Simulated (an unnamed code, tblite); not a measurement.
Removing and adding an electron: RhCl tetraphenylporphyrin (C44H28ClN4Rh). Total charge 0; singlet. Geometry: PBE-D4/def2-SVP. The unnamed code, gas phase; energy differences of separate SCF runs; the oxidised species was run as a doublet alone; the reduced species was run as a doublet alone.

```xyz
78

C    -2.697    1.147   -7.204
C    -1.707    1.997   -6.686
C    -1.215    1.797   -5.388
C    -1.708    0.743   -4.592
C    -2.701   -0.107   -5.118
C    -3.192    0.095   -6.417
C    -1.182    0.532   -3.208
C    -0.068   -0.307   -3.052
C     0.598   -0.982   -4.144
C     1.622   -1.710   -3.597
C     1.585   -1.481   -2.169
N     0.560   -0.608   -1.858
C     2.476   -2.065   -1.255
C     3.531   -2.978   -1.795
C     4.784   -2.465   -2.186
C     5.774   -3.319   -2.695
C     5.522   -4.695   -2.819
C     4.276   -5.213   -2.432
C     3.285   -4.360   -1.922
C     2.450   -1.843    0.130
C     3.375   -2.443    1.066
C     3.025   -1.999    2.314
C     1.884   -1.125    2.144
N     1.560   -1.027    0.804
C     1.225   -0.477    3.200
C     1.741   -0.701    4.586
C     1.242   -1.757    5.374
C     1.728   -1.963    6.675
C     2.717   -1.118    7.200
C     3.219   -0.064    6.421
C     2.734    0.144    5.121
C     0.122    0.376    3.042
C    -0.548    1.046    4.135
C    -1.571    1.774    3.588
C    -1.530    1.551    2.160
N    -0.479    0.711    1.844
C    -2.432    2.121    1.248
C    -3.498    3.020    1.790
C    -4.749    2.497    2.173
C    -5.746    3.343    2.682
C    -5.503    4.719    2.814
C    -4.259    5.247    2.436
C    -3.261    4.403    1.927
C    -2.394    1.913   -0.140
C    -3.323    2.509   -1.075
C    -2.973    2.065   -2.323
C    -1.829    1.195   -2.154
N    -1.479    1.131   -0.818
H    -3.082    1.304   -8.222
H    -1.314    2.823   -7.298
H    -0.439    2.461   -4.978
H    -3.087   -0.930   -4.497
H    -3.968   -0.576   -6.818
H     0.308   -0.898   -5.196
H     2.351   -2.350   -4.105
H     4.977   -1.386   -2.087
H     6.749   -2.906   -2.997
H     6.299   -5.364   -3.218
H     4.074   -6.291   -2.527
H     2.307   -4.761   -1.617
H     4.191   -3.119    0.787
H     3.491   -2.232    3.276
H     0.466   -2.417    4.957
H     1.330   -2.791    7.281
H     3.098   -1.280    8.220
H     3.995    0.603    6.827
H     3.125    0.969    4.506
H    -0.257    0.962    5.187
H    -2.300    2.415    4.096
H    -4.933    1.417    2.067
H    -6.720    2.923    2.977
H    -6.286    5.382    3.214
H    -4.063    6.326    2.538
H    -2.284    4.812    1.629
H    -4.137    3.186   -0.796
H    -3.439    2.299   -3.285
Rh   -0.023   -0.029    0.004
Cl   -1.420   -1.816    0.248
```

In the def2 sets Rh takes a core potential; there is no spin–orbit coupling. The xTB rows come from tblite. Single mean-field runs in def2-SVP are fitted with def2-universal-jkfit. HOMO above LUMO, or a gap near zero within one spin, warns that the state may not be the lowest or that an electron is smeared out.

```csv
level,−HOMO (eV),vertical IE (eV),−LUMO (eV),vertical EA (eV),HOMO–LUMO gap (eV),IE − EA (eV),remarks
PBE-D4/def2-SVP,4.92,6.63,3.57,1.77,1.35,4.86,"HOMO above zero (-1 doublet), gap within one spin near zero (+1 doublet), gap within one spin near zero (-1 doublet)"
r2SCAN-D4/def2-SVP,5.22,6.74,3.58,1.87,1.64,4.87,gap within one spin near zero (+1 doublet)
PBE0-D4/def2-SVP,5.75,6.77,2.69,1.83,3.07,4.94,–
```

Problem. Estimate the rows for GFN1-xTB, GFN2-xTB.

Solution. 
```json
{"level": "GFN1-xTB", "−HOMO (eV)": "10.81", "vertical IE (eV)": "12.33", "−LUMO (eV)": "9.54", "vertical EA (eV)": "7.75", "HOMO–LUMO gap (eV)": "1.27", "IE − EA (eV)": "4.58"}
{"level": "GFN2-xTB", "−HOMO (eV)": "9.81", "vertical IE (eV)": "11.43", "−LUMO (eV)": "8.44", "vertical EA (eV)": "6.66", "HOMO–LUMO gap (eV)": "1.36", "IE − EA (eV)": "4.77"}
```

   A HOMO above zero means that the electron is unbound at that level or that self-interaction error raises the level; the energy of removing that electron tells which. Raw xTB energy differences between charge states are shifted by several eV; the methods need an empirical correction for them. Sets without diffuse functions give affinities that are too small.

Wall time of the runs with 78 atoms in the input: r2SCAN-D4/def2-SVP single point in the unnamed code (3 runs), 16 to 20 s each on one NVIDIA H100 GPU, with 4 threads; PBE0-D4/def2-SVP single point in the unnamed code (3 runs), 19 to 28 s each on one NVIDIA H100 GPU, with 4 threads; PBE-D4/def2-SVP single point in the unnamed code (3 runs), 25 to 34 s each on one NVIDIA H100 GPU, with 4 threads. They ran on 4 threads of AMD EPYC 7R13, plus one NVIDIA H100 GPU. The hosts and some GPUs were shared, so the times are rough. The unnamed code was a development build.
